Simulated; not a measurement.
The aim was a calculation of H$_{4}$O$_{4}$Si (SMILES O[Si](O)(O)O), singlet, at a GFN2-xTB geometry with MP2/STO-3G.

Input for the program:
Input:
```yaml
crystal:
  periodic: [false, false, false]
  atoms:
    - {symbol: O, position_ang: [0.71655418, 1.18982663, -0.84296995]}
    - {symbol: Si, position_ang: [-0.00000000, -0.00000000, 0.00000000]}
    - {symbol: O, position_ang: [-1.02814201, 0.71678285, 1.03386749]}
    - {symbol: O, position_ang: [-0.68738808, -0.99172487, -1.08798669]}
    - {symbol: O, position_ang: [0.99897591, -0.91488460, 0.89708915]}
    - {symbol: H, position_ang: [1.01009778, 1.96488292, -0.37378436]}
    - {symbol: H, position_ang: [-1.39938075, 0.19534961, 1.73906562]}
    - {symbol: H, position_ang: [-1.15878807, -0.60533841, -1.81976724]}
    - {symbol: H, position_ang: [1.54807104, -1.55489412, 0.45448598]}
basis:
  gaussian:
    orbitals: STO-3G
magnetization: {spin_polarized: false}
correlation: {method: mp2}
scf: {max_iter: 200}
```

Output, abridged:

```
Error: invalid value for `basis.gaussian`: such a run doesn't read scf.max_iter; remove what it names
```

Q: What went wrong, and how is it mended?

A: A plane-wave key was typed in a Gaussian-basis run. The program stops before any SCF cycle: `Error: invalid value for 'basis.gaussian': such a run doesn't read scf.max_iter; remove what it names`. Mend: drop it.
```diff
 correlation: {method: mp2}
-scf: {max_iter: 200}
```
The mended run converges to -583.52319 Eh.
